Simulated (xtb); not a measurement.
CHO$_{2}$, charge +1, singlet, geometry from GFN2-xTB of the parent state (a state made from the parent by changing its charge); GFN2-xTB (xtb).

The xtb input:
```
$ xtb mol.xyz --gfn 2 --chrg 1 --uhf 0 --json

# file mol.xyz
4

O      1.15623491    -0.01312691     0.00983414
C     -0.02457140     0.19152173     0.00045866
O     -1.11548103    -0.30452915    -0.01059486
H     -0.17860263     1.39211811     0.00333384
```

The log (banner, timings and long lists left out):

```
   ID    Z sym.   atoms
    1    8 O      1, 3
    2    6 C      2
    3    1 H      4

           -------------------------------------------------
          |                Calculation Setup                |
           -------------------------------------------------

           -------------------------------------------------
          |                 G F N 2 - x T B                 |
           -------------------------------------------------

          ...................................................
          :                      SETUP                      :
          :.................................................:
          :  # basis functions                  13          :
          :  # atomic orbitals                  13          :
          :  # shells                            7          :
          :  # electrons                        16          :
          :  max. iterations                   250          :
          :  Hamiltonian                  GFN2-xTB          :
          :  restarted?                      false          :
          :  GBSA solvation                  false          :
          :  PC potential                    false          :
          :  electronic temp.          300.0000000     K    :
          :  accuracy                    1.0000000          :
          :  -> integral cutoff          0.2500000E+02      :
          :  -> integral neglect         0.1000000E-07      :
          :  -> SCF convergence          0.1000000E-05 Eh   :
          :  -> wf. convergence          0.1000000E-03 e    :
          :  Broyden damping             0.4000000          :
          :  net charge                          1          :
          :  unpaired electrons                  0          :
          ...................................................

 iter      E             dE          RMSdq      gap      omega  full diag
   1    -10.1776515 -0.101777E+02  0.592E+00    2.73       0.0  T
   2    -10.1891729 -0.115215E-01  0.311E+00    2.11       1.0  T
   3    -10.1908430 -0.167006E-02  0.930E-01    1.75       1.0  T
   4    -10.1911954 -0.352357E-03  0.295E-01    1.76       1.0  T
   5    -10.1912952 -0.998329E-04  0.739E-02    1.83       1.0  T
   6    -10.1912966 -0.139448E-05  0.345E-02    1.81       1.4  T
   7    -10.1912984 -0.178569E-05  0.398E-03    1.82      12.6  T
   8    -10.1912984 -0.281499E-07  0.131E-03    1.82      38.2  T
   9    -10.1912984 -0.735891E-09  0.782E-04    1.82      63.9  T
[...]
         :: total energy             -10.105053464660 Eh    ::
[...]
        11                         -0.3027928              -8.2394
        12                         -0.0000965              -0.0026
        13                          0.5379455              14.6382
      -------------------------------------------------------------
                  HL-Gap            0.0669337 Eh            1.8214 eV
             Fermi-level           -0.7827485 Eh          -21.2997 eV

     #   Z          covCN         q      C6AA      α(0)
     1   8 O        0.856     0.023    14.806     5.159
     2   6 C        2.591     0.382    20.562     7.415
     3   8 O        0.856     0.023    14.806     5.159
     4   1 H        0.880     0.572     0.262     0.801

 Mol. C6AA /au·bohr⁶  :        161.153084
 Mol. C8AA /au·bohr⁸  :       3661.155153
 Mol. α(0) /au        :         18.533475

Wiberg/Mayer (AO) data.
largest (>0.10) Wiberg bond orders for each atom

 ---------------------------------------------------------------------------
     #   Z sym  total        # sym  WBO       # sym  WBO       # sym  WBO
 ---------------------------------------------------------------------------
     1   8 O    2.568 --     2 C    1.779     3 O    0.653     4 H    0.137
     2   6 C    3.958 --     1 O    1.779     3 O    1.779     4 H    0.400
     3   8 O    2.568 --     2 C    1.779     1 O    0.653     4 H    0.137
     4   1 H    0.673 --     2 C    0.400     1 O    0.137     3 O    0.137
 ---------------------------------------------------------------------------

Topologies differ in total number of bonds
Writing topology from bond orders to xtbtopo.mol

molecular dipole:
                 x           y           z       tot (Debye)
 q only:       -0.209       1.628       0.004
   full:       -0.222       1.729       0.004       4.430
molecular quadrupole (traceless):
                xx          xy          yy          xz          yz          zz
 q only:       -1.727      -0.731       3.874       0.001       0.015      -2.147
  q+dip:       -3.258      -1.120       5.327      -0.014       0.016      -2.069
   full:       -4.221      -1.287       5.643      -0.028       0.014      -1.423

           -------------------------------------------------
          | TOTAL ENERGY              -10.105053464660 Eh   |
          | GRADIENT NORM               0.104033856254 Eh/α |
          | HOMO-LUMO GAP               1.821358225781 eV   |
           -------------------------------------------------

normal termination of xtb
```
